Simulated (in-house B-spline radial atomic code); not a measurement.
Whole-atom quantities along the 53-electron series, configuration 1s2 2s2 2p6 3s2 3p6 3d10 4s2 4p6 4d10 4f5/2(6) 4f7/2(1). Breit and QED terms are first order and not part of the total energy; the density at the nucleus is averaged over the nuclear charge. Computed with a B-spline radial code for spherical atoms: Dirac-Hartree-Fock, jj configuration that fills j = l - 1/2 first, finite nuclei.

| ion | Z | E/Z² (Eh) | Σ<r²> (bohr²) | n(0)/Z³ (bohr⁻³) | Lamb diamagnetic shielding (ppm) | repulsion over attraction | Breit energy (eV) | self-energy (eV) | vacuum polarisation (eV) |
| --- | --- | --- | --- | --- | --- | --- | --- | --- | --- |
| Er15+ | 68 | -2.8155 | 10.028 | 2.578 | 8239.25 | 0.13223 | 341.9 | 276.39 | -45.732 |
| Tm16+ | 69 | -2.833 | 9.4358 | 2.6796 | 8411.89 | 0.13069 | 359.56 | 291.93 | -49 |
| Yb17+ | 70 | -2.8503 | 8.9013 | 2.7688 | 8585.98 | 0.12915 | 377.86 | 308.17 | -52.459 |
| Lu18+ | 71 | -2.8675 | 8.4157 | 2.8662 | 8761.67 | 0.12762 | 396.84 | 325.14 | -56.136 |
| Hf19+ | 72 | -2.8846 | 7.9724 | 2.983 | 8939.09 | 0.1261 | 416.5 | 342.88 | -60.057 |
| Ta20+ | 73 | -2.9016 | 7.5661 | 3.1013 | 9118.23 | 0.12459 | 436.87 | 361.42 | -64.218 |
| W21+ | 74 | -2.9184 | 7.1922 | 3.2236 | 9299.17 | 0.12309 | 457.96 | 380.79 | -68.637 |
| Re22+ | 75 | -2.9351 | 6.847 | 3.3549 | 9482.01 | 0.12161 | 479.78 | 401.02 | -73.333 |
| Os23+ | 76 | -2.9518 | 6.5273 | 3.4841 | 9666.77 | 0.12014 | 502.36 | 422.14 | -78.309 |
| Ir24+ | 77 | -2.9683 | 6.2306 | 3.633 | 9853.65 | 0.11868 | 525.72 | 444.21 | -83.612 |
| Pt25+ | 78 | -2.9848 | 5.9544 | 3.7814 | 10042.6 | 0.11724 | 549.87 | 467.24 | -89.234 |
| Au26+ | 79 | -3.0012 | 5.6967 | 3.9418 | 10233.8 | 0.11581 | 574.84 | 491.29 | -95.21 |
| Hg27+ | 80 | -3.0176 | 5.4559 | 4.1057 | 10427.3 | 0.11439 | 600.64 | 516.41 | -101.55 |
| Tl28+ | 81 | -3.0339 | 5.2303 | 4.2838 | 10623.3 | 0.11299 | 627.3 | 542.64 | -108.3 |
| Pb29+ | 82 | -3.0502 | 5.0187 | 4.4671 | 10821.7 | 0.11161 | 654.84 | 570.03 | -115.46 |
| Bi30+ | 83 | -3.0664 | 4.8198 | 4.6625 | 11022.8 | 0.11024 | 683.29 | 598.63 | -123.07 |
| Po31+ | 84 | -3.0827 | 4.6327 | 4.8601 | 11226.5 | 0.10888 | 712.65 | 628.48 | -131.14 |
| At32+ | 85 | -3.0989 | 4.4562 | 5.0964 | 11433.3 | 0.10753 | 742.98 | 659.63 | -139.77 |
| Rn33+ | 86 | -3.1151 | 4.2897 | 5.2673 | 11642.5 | 0.10621 | 774.24 | 692.13 | -148.78 |
| Fr34+ | 87 | -3.1313 | 4.1322 | 5.5155 | 11855.3 | 0.10489 | 806.55 | 726.07 | -158.5 |
| Ra35+ | 88 | -3.1476 | 3.9833 | 5.7673 | 12071.2 | 0.10359 | 839.87 | 761.52 | -168.82 |

Problem. With what power of Z does the column «vacuum polarisation (eV)» change over this range?

Solution. A fit of the logarithm of its size against log Z from Z = 68 to 88 has slope 5.06.

Run times: 21 timed runs behind this took 0.61 to 1.9 s of wall time each (median 0.92 s), on one thread (processor not recorded).
